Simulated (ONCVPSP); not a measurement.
**Plane-wave convergence, ONCV potential for protactinium (Pa)**

ONCVPSP 4.0.1 input, shortened (lines: element, Z, core and valence counts, functional; n l f; lmax; l rc ep ncon nbas qcut; lloc lpopt rc5 dvloc0; l nproj debl; icmod fcfact rcfact), PBEsol, scalar-relativistic:

```
  Pa 91.00   13    5  -116133      upf
    1    0    2.00
    2    0    2.00
    2    1    6.00
    3    0    2.00
    3    1    6.00
    3    2   10.00
    4    0    2.00
    4    1    6.00
    4    2   10.00
    4    3   14.00
    5    0    2.00
    5    1    6.00
    5    2   10.00
    5    3    2.00
    6    0    2.00
    6    1    6.00
    6    2    1.00
    7    0    2.00
    3
    0    2.80    0.00    3    7    4.30
    1    1.85    0.00    4    7    3.50
    2    4.00    0.00    3    8    3.70
    3    1.55    0.00    4    8    9.50
    4    5    1.35    0.00
    0    2    1.90
    1    1    1.20
    2    2    3.20
    3    2    1.00
    2    0.34    1.15
```

Problem. For each optimised wave give the share of its norm inside rc, the residual kinetic energy above qcut (Ha) and the cutoffs (Ha) for errors of 10, 1, 0.1 and 0.01 mHa per electron.

Solution.

| wave | norm inside rc | residual KE | 10 mHa | 1 mHa | 0.1 mHa | 0.01 mHa |
| --- | --- | --- | --- | --- | --- | --- |
| 6s | 0.987 | 1.0e-06 | 2.2 | 4.7 | 6.7 | 8.0 |
| 7s | 0.150 | 4.0e-06 | 2.0 | 5.2 | 7.3 | 9.0 |
| 6p | 0.534 | 2.4e-02 | 9.8 | 36.8 | 43.7 | 58.5 |
| 6d | 0.739 | 9.9e-08 | 2.9 | 4.0 | 4.9 | 5.6 |
| d projector 2 | 0.193 | 6.0e-05 | 5.0 | 5.5 | 6.0 | 20.0 |
| 5f | 0.574 | 6.2e-05 | 32.7 | 38.7 | 44.1 | 102.9 |
| f projector 2 | 0.133 | 4.9e-05 | 31.0 | 38.1 | 43.6 | 59.8 |

The occupied waves need 39 Ha and 44 Ha for 1 and 0.1 mHa. Note: ghosts flagged at negative energy: s at -86.2 eV, p at -40.4 eV; GHOST(+) flagged for d at 132.7 eV. A true bound ghost makes a file unfit for plane-wave use. 1 of 4 tests not solved or not reliable.

Timing: the ONCVPSP run behind this took 7.5 s (wall time) on one thread (processor not recorded).
